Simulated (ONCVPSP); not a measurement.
# Configuration tests for Ba (Z = 56) (ONCV)

Ba, optimised norm-conserving Vanderbilt (ONCV), made with ONCVPSP 4.0.1 (PBE, scalar-relativistic). Core [Kr] 4d10 5s2, reference 5p6 6s1 (charge +1). Waves: 6s: rc 3.20 bohr, ncon 3, nbas 7, qcut 2.3 1/bohr, 2 projectors, debl 1.7 Ha; 5p: rc 2.95 bohr, ncon 4, nbas 8, qcut 4.2 1/bohr, local; d scattering state at 0.04 Ha: rc 3.15 bohr, ncon 4, nbas 8, qcut 2.7 1/bohr, 2 projectors, debl 3.9 Ha. Local part: the p channel. Core correction: polynomial model core, fcfact 0.35.

In the d channel the program set the typed energies aside and used 0.050, 3.950 Ha.

Energies are relative to the spin-unpolarised reference configuration 5p6 6s1; without spin polarisation the order of configurations can differ from experiment. Not all tests gave a result: 1 of 4 tests not solved or not reliable.

| valence configuration | charge | ΔE all-electron (eV) | error AE − PS (meV) |
| --- | --- | --- | --- |
| 5p6 6s2 | 0 | -5.362 | -0.5 |
| 5p6 6s0 | +2 | 9.981 | -0.6 |
| 5p6 6s1.5 | +0.5 | -3.226 | +0.2 |

Levels in the configuration 5p6 6s2:

```json
{"level": "5p", "all-electron (eV)": "-18.737", "pseudo (eV)": "-18.769"}
{"level": "6s", "all-electron (eV)": "-3.230", "pseudo (eV)": "-3.227"}
```

Note: ghosts flagged at negative energy: s at -22.0 eV; GHOST(+) flagged for d at 108.3 eV, d at 347.9 eV, d at 584.4 eV. A true bound ghost makes a file unfit for plane-wave use.

Timing: the ONCVPSP run behind this took 3.3 s of wall time on one thread (processor not recorded).
